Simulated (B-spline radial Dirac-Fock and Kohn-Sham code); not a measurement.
## The N7-O45O45 Auger spectrum of Db⁵⁺

System: dubnium as Db⁵⁺, configuration [Rn] 5f14 (predicted ground configuration).

The run's input, task.json:

```json
{"items": [{
  "Z": 105,
  "q": 5,
  "cfg": [[1, 0, 2], [2, 0, 2], [2, 1, 6], [3, 0, 2], [3, 1, 6], [3, 2, 10], [4, 0, 2], [4, 1, 6], [4, 2, 10], [4, 3, 14], [5, 0, 2], [5, 1, 6], [5, 2, 10], [5, 3, 14], [6, 0, 2], [6, 1, 6]],
  "A": 268,
  "rrms": 5.9599,
  "do": ["binding", "quiet", "double"]
}]}
```

Launch: `python xray_run.py task.json out`

The computed values come from a radial atomic solver: Dirac-Fock energy differences between relaxed states, corrected for Breit and QED terms. The two-hole levels come from diagonalising the Coulomb interaction among the jj configurations; intensities are independent-particle Coulomb rates. Kinetic energies are from the vacuum level. Correlation and solid-state effects are left out.

```csv
kinetic energy (eV),J,leading jj holes (weight),leading LS term (weight),intensity (%)
225.3,0,O4O4 (0.99),¹S0 (0.51),1.8
231.9,2,O4O4 (0.99),³F2 (0.60),2.9
248.9,4,O4O5 (0.99),¹G4 (0.86),47.1
249.4,1,O4O5 (1.00),³P1 (1.00),0.7
250.5,2,O4O5 (0.99),³P2 (0.51),5.9
253.1,3,O4O5 (1.00),³F3 (1.00),7.5
264.6,0,O5O5 (0.99),³P0 (0.51),0.0
269.9,2,O5O5 (1.00),¹D2 (0.49),10.7
272.2,4,O5O5 (0.99),³F4 (0.86),23.6
```

The strongest line, by its leading LS label ¹G4, lies at 248.9 eV. The mean weight of the leading component is 0.99 in jj and 0.71 in LS coupling, so jj labels describe these levels better.
